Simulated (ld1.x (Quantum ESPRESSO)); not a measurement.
## BP86 PAW dataset for oxygen, non-relativistic all-electron reference.

ld1.x (Quantum ESPRESSO) 7.5 was run on this input:

```
&input
   title='O', zed=8., rel=0, dft='BP', iswitch=3,
   config='[He] 2s2 2p4 3d-2',
   nld=3, rlderiv=2.20, eminld=-4.0, emaxld=5.0, deld=0.02
 /
 &inputp
   pseudotype=3, lpaw=.true., tm=.true., lloc=-1, rcloc=0.70,
   nlcc=.true., new_core_ps=.true., rcore=0.80,
   which_augfun='BG', rmatch_augfun=0.70,
   file_pseudopw='O.UPF', file_wfcaegen='ae.wfc', file_wfcncgen='nc.wfc', file_beta='beta', file_chi='chi', file_wfcusgen='us.wfc'
 /
5
2S  1  0   2.00   0.00  0.75  0.80  0.0
2S  1  0   0.00  -1.30  0.75  0.80  0.0
2P  2  1   4.00   0.00  1.60  2.00  0.0
2P  2  1   0.00  -0.10  1.60  2.00  0.0
3D  3  2  -2.00   0.35  1.60  1.80  0.0
 &test
   configts(1)='2s2 2p4'
 /
```

Command:

```bash
ld1.x < O.in > O.out
```

The program printed (shortened: banner, matrices, multipoles, cross overlaps and the repeated all-electron block are left out):

```
Program LD1 v.7.5

     !!!!!!!!!!!!!!!!!!! WARNING !!!!!!!!!!!!!!!!!!!!!!!
     Message from routine ld1_readin:
     US requires at least two energies per channel 3D
     !!!!!!!!!!!!!!!!!!!!!!!!!!!!!!!!!!!!!!!!!!!!!!!!!!!
     --------------------------- All-electron run ----------------------------

     O

     atomic number is  8.00
     dft =BP   lsd =0 sic =0 latt =0  beta=0.20 tr2=1.0E-14
     Exchange-correlation= BP
                           (   1   1   1   1   0   0   0)
     mesh =1095 r(mesh) =  99.04343 a.u. xmin = -7.00 dx = 0.01250
     1 Ry =  13.60569312 eV

     n l     nl                  e(Ry)          e(Ha)          e(eV)
     1 0     1S 1( 2.00)       -37.8370       -18.9185      -514.7992
     2 0     2S 1( 2.00)        -1.7647        -0.8823       -24.0099
     2 1     2P 1( 4.00)        -0.6713        -0.3356        -9.1332

     final scf error:  6.2E-15 reached in  28 iterations

     Etot =    -150.045143 Ry,     -75.022572 Ha,   -2041.468175 eV

     Ekin =     149.611831 Ry,      74.805916 Ha,    2035.572666 eV
     Encl =    -355.819975 Ry,    -177.909987 Ha,   -4841.177383 eV
     Eh   =      72.860708 Ry,      36.430354 Ha,     991.320440 eV
     Exc  =     -16.697709 Ry,      -8.348854 Ha,    -227.183898 eV

     normalization and overlap integrals

     s(1S/1S) =  1.000000  <r> =   0.1996  <r2> =    0.0538  r(max) =   0.1298
     s(2S/2S) =  1.000000  <r> =   1.1412  <r2> =    1.5853  r(max) =   0.8677
     s(2P/2P) =  1.000000  <r> =   1.2627  <r2> =    2.1205  r(max) =   0.8151

     ------------------------ End of All-electron run ------------------------

     --------------------- Generating PAW atomic setup --------------------

      Generating local potential from pseudized AE potential:
      Matching radius rcloc =   0.7000

      Local pseudo, rcloc= 0.702 Estimated cut-off energy=    48.55 Ry

      Computing core charge for nlcc:

       r > 0.80 : true rho core
      Core charge pseudized with two Bessel functions
      Integrated core pseudo-charge :   0.09
      Wfc-us  2S rcutus= 0.795  Estimated cut-off energy=    68.82 Ry
      Wfc-us  2S rcutus= 0.795  Estimated cut-off energy=    69.53 Ry
      Wfc-us  2P rcutus= 2.005  Estimated cut-off energy=    20.07 Ry
      Wfc-us  2P rcutus= 2.005  Estimated cut-off energy=    30.62 Ry
      Wfc-us  3D rcutus= 1.814  Estimated cut-off energy=    31.03 Ry

     Required augmentation: BG   radius:    0.700000
     Message from routine us2paw:
     WARNING: using Bloechl style augmentation functions is not a good idea, as analytical overlap are not implemented in pwscf: use BESSEL or GAUSS instead.
     Message from routine us2paw:
     WARNING: using Bloechl style augmentation functions is not a good idea, as analytical overlap are not implemented in pwscf: use BESSEL or GAUSS instead.
     Message from routine us2paw:
     WARNING: using Bloechl style augmentation functions is not a good idea, as analytical overlap are not implemented in pwscf: use BESSEL or GAUSS instead.
     Message from routine us2paw:
     WARNING: using Bloechl style augmentation functions is not a good idea, as analytical overlap are not implemented in pwscf: use BESSEL or GAUSS instead.
     [... 1 repeated lines left out ...]
     WARNING: using Bloechl style augmentation functions is not a good idea, as analytical overlap are not implemented in pwscf: use BESSEL or GAUSS instead.
     [... 1 repeated lines left out ...]
     WARNING: using Bloechl style augmentation functions is not a good idea, as analytical overlap are not implemented in pwscf: use BESSEL or GAUSS instead.
     [... 1 repeated lines left out ...]
     WARNING: using Bloechl style augmentation functions is not a good idea, as analytical overlap are not implemented in pwscf: use BESSEL or GAUSS instead.
     [... 1 repeated lines left out ...]
     WARNING: using Bloechl style augmentation functions is not a good idea, as analytical overlap are not implemented in pwscf: use BESSEL or GAUSS instead.
     [... 1 repeated lines left out ...]
     WARNING: using Bloechl style augmentation functions is not a good idea, as analytical overlap are not implemented in pwscf: use BESSEL or GAUSS instead.
     [... 1 repeated lines left out ...]
     WARNING: using Bloechl style augmentation functions is not a good idea, as analytical overlap are not implemented in pwscf: use BESSEL or GAUSS instead.
     [... 1 repeated lines left out ...]
     WARNING: using Bloechl style augmentation functions is not a good idea, as analytical overlap are not implemented in pwscf: use BESSEL or GAUSS instead.
     [... 1 repeated lines left out ...]
     WARNING: using Bloechl style augmentation functions is not a good idea, as analytical overlap are not implemented in pwscf: use BESSEL or GAUSS instead.
     [... 1 repeated lines left out ...]
     WARNING: using Bloechl style augmentation functions is not a good idea, as analytical overlap are not implemented in pwscf: use BESSEL or GAUSS instead.
     [... 1 repeated lines left out ...]
     WARNING: using Bloechl style augmentation functions is not a good idea, as analytical overlap are not implemented in pwscf: use BESSEL or GAUSS instead.
     [... 1 repeated lines left out ...]
     WARNING: using Bloechl style augmentation functions is not a good idea, as analytical overlap are not implemented in pwscf: use BESSEL or GAUSS instead.
     [... 1 repeated lines left out ...]
     WARNING: using Bloechl style augmentation functions is not a good idea, as analytical overlap are not implemented in pwscf: use BESSEL or GAUSS instead.
     [... 1 repeated lines left out ...]
     WARNING: using Bloechl style augmentation functions is not a good idea, as analytical overlap are not implemented in pwscf: use BESSEL or GAUSS instead.
     [... 1 repeated lines left out ...]
     WARNING: using Bloechl style augmentation functions is not a good idea, as analytical overlap are not implemented in pwscf: use BESSEL or GAUSS instead.
     [... 1 repeated lines left out ...]
     WARNING: using Bloechl style augmentation functions is not a good idea, as analytical overlap are not implemented in pwscf: use BESSEL or GAUSS instead.
     [... 1 repeated lines left out ...]
     WARNING: using Bloechl style augmentation functions is not a good idea, as analytical overlap are not implemented in pwscf: use BESSEL or GAUSS instead.
     [... 1 repeated lines left out ...]
     WARNING: using Bloechl style augmentation functions is not a good idea, as analytical overlap are not implemented in pwscf: use BESSEL or GAUSS instead.
     [... 1 repeated lines left out ...]
     WARNING: using Bloechl style augmentation functions is not a good idea, as analytical overlap are not implemented in pwscf: use BESSEL or GAUSS instead.
     [... 1 repeated lines left out ...]
     WARNING: using Bloechl style augmentation functions is not a good idea, as analytical overlap are not implemented in pwscf: use BESSEL or GAUSS instead.
     [... 1 repeated lines left out ...]
     WARNING: using Bloechl style augmentation functions is not a good idea, as analytical overlap are not implemented in pwscf: use BESSEL or GAUSS instead.
     [... 1 repeated lines left out ...]
     WARNING: using Bloechl style augmentation functions is not a good idea, as analytical overlap are not implemented in pwscf: use BESSEL or GAUSS instead.
     [... 1 repeated lines left out ...]
     WARNING: using Bloechl style augmentation functions is not a good idea, as analytical overlap are not implemented in pwscf: use BESSEL or GAUSS instead.
     Gaussians generated with zeta:    63.145727

     Estimated PAW energy =  -41.288287 Ryd

     ------------------- End of pseudopotential generation -------------------

     Computing logarithmic derivative in   2.20192
     Computing logarithmic derivative in   2.20192
     Computing the partial wave expansion
     R is outside the sphere for l=    0 j= 0.00
     R is outside the sphere for l=    0 j= 0.00
     R is outside the sphere for l=    1 j= 0.00
     R is outside the sphere for l=    1 j= 0.00
     R is outside the sphere for l=    2 j= 0.00

     ---------------------- Testing the pseudopotential ----------------------

     O

     atomic number is  8.00   valence charge is  6.00
     dft = SLA  PZ   B88  P86   lsd =0 sic =0 latt =0  beta=0.20 tr2=1.0E-14
     mesh =1095 r(mesh) =  99.04343 xmin = -7.00 dx = 0.01250

     n l     nl             e AE (Ry)        e PS (Ry)    De AE-PS (Ry)
     1 0     2S   1( 2.00)       -1.76469       -1.76469       -0.00000
     2 1     2P   1( 4.00)       -0.67128       -0.67128        0.00000

     eps = 4.3E-16  iter =  3

     Etot =    -150.045143 Ry,     -75.022572 Ha,   -2041.468175 eV
     Etotps =   -41.288287 Ry,     -20.644143 Ha,    -561.755762 eV

     Ekin =      33.185861 Ry,      16.592930 Ha,     451.516635 eV
     Encl =     -85.138413 Ry,     -42.569206 Ha,   -1158.367117 eV
     Ehrt =      27.361974 Ry,      13.680987 Ha,     372.278618 eV
     Ecxc =     -16.697709 Ry,      -8.348854 Ha,    -227.183898 eV
     (Ecc =      -0.094722 Ry,      -0.047361 Ha,      -1.288757 eV)

     ---------------------- End of pseudopotential test ----------------------
```

The ghost test of this file was not conclusive. Its overlap operator is not positive definite in a basis up to 400 Ry (lowest eigenvalue d -1.58), so the file is unfit for use: the generalised eigenproblem breaks down once the basis is large enough, and its test numbers describe a broken file.

Generation and configuration tests took about 2.9 s on one core of a shared server CPU.
